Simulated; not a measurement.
Reactions of CH$_{8}$BFSi$_{2}$ (`B[SiH2][SiH2]CF`).

Computed with an electronic-structure code on PBE0-D4/def2-TZVP structures; ΔE is electronic, products minus reactants. CBS: MP2 limit from def2 TZ/QZ plus the TZ coupled-cluster correction, frozen cores. This one scheme is used for every species. Functionals use def2-TZVPP. B3LYP here is the variant with VWN-RPA as its local correlation; programs differ in this. def2 core potentials past Kr. For Br, Sn outer-core shells are correlated without core-valence functions, which leaves a few kJ/mol of doubt a bond. Scalar relativity is left out up to krypton. Each species was taken in one conformer, which may not be the lowest. Close contacts that the SMILES don't draw, and that count in the energies: F···B 1.84 Å in `B[SiH2][SiH2]CF`; Al···F 2.02 Å in `FC[SiH2][AlH][Cl]`.

```
                                                                           reaction  r2SCAN-D4 (kJ/mol)  B3LYP-D4 (kJ/mol)  CCSD/CBS(def2) (kJ/mol)  CCSD(T)/CBS(def2) (kJ/mol)
          `B[SiH2][SiH2]CF` + `N[SiH2][SiH3]` → `BN[SiH2][SiH3]` + `FC[SiH2][SiH3]`                -137               -150                     -149                        -144
                    `B[SiH2][SiH2]CF` + `[F][SnH3]` → `B[SiH2]F` + `FC[SiH2][SnH3]`                 -65                -77                      -90                         -80
                                  `B[SiH2][SiH2]CF` + H₂O → `B[SiH2]O` + `FC[SiH3]`                 -47                -61                      -66                         -56
                                              `B[SiH2][SiH2]CF` → `F[SiH2]BC[SiH3]`                -235               -240                     -256                        -249
                                 `B[SiH2][SiH2]CF` + HBr → `B[SiH2]Br` + `FC[SiH3]`                 -59                -70                      -82                         -72
          `B[SiH2][SiH2]CF` + `F[SiH2][SiH3]` → `B[SiH2][SiH3]` + `FC[SiH2][SiH2]F`                  16                  8                        6                          12
    `B[SiH2][SiH2]CF` + `F[CH]1[NH][AlH]1` → `FC[SiH2]F` + `B[SiH2][CH]1[NH][AlH]1`                -141               -152                     -173                        -164
                                             `B[SiH2][SiH2]CF` → `C[SiH](F)B[SiH3]`                -211               -215                     -231                        -222
`B[SiH2][SiH2]CF` + `[SiH3][CH2][AlH][Cl]` → `FC[SiH2][AlH][Cl]` + `B[SiH2]C[SiH3]`                  16                 10                        2                           7
                         `B[SiH2][SiH2]CF` + H₂O → `B[SiH2][SiH2]O` + fluoromethane                 -84                -92                      -94                         -86
```

Largest T1 diagnostic: 0.015, for `B[SiH2][CH]1[NH][AlH]1`.

Wall-clock times of runs on species here (2 to 13 atoms): PBE0-D4/def2-TZVPP single point (25 runs), 0.2 to 8.5 s each on 2 to 4 threads; B3LYP-D4/def2-TZVPP single point (25 runs), 0.25 to 12 s each on 2 to 4 threads; r2SCAN-D4/def2-TZVPP single point (25 runs), 0.45 to 12 s each on 2 to 4 threads; PBE0-D4/def2-TZVP relaxation (25 runs), 0.8 s to 1.9 min each on 2 to 4 threads; CCSD(T)/def2-TZVPP single point (25 runs), 0.3 s to 10 min each on 2 to 4 threads, plus one NVIDIA H100 GPU for one of the runs; PBE0-D4/def2-TZVP vibrational analysis (17 runs), 0.8 s to 5.2 min each on 2 to 4 threads. They ran on various AMD EPYC, Arm Neoverse and Intel Xeon processors (where recorded). Some hosts and some GPUs were shared with other jobs. The program was a development build.
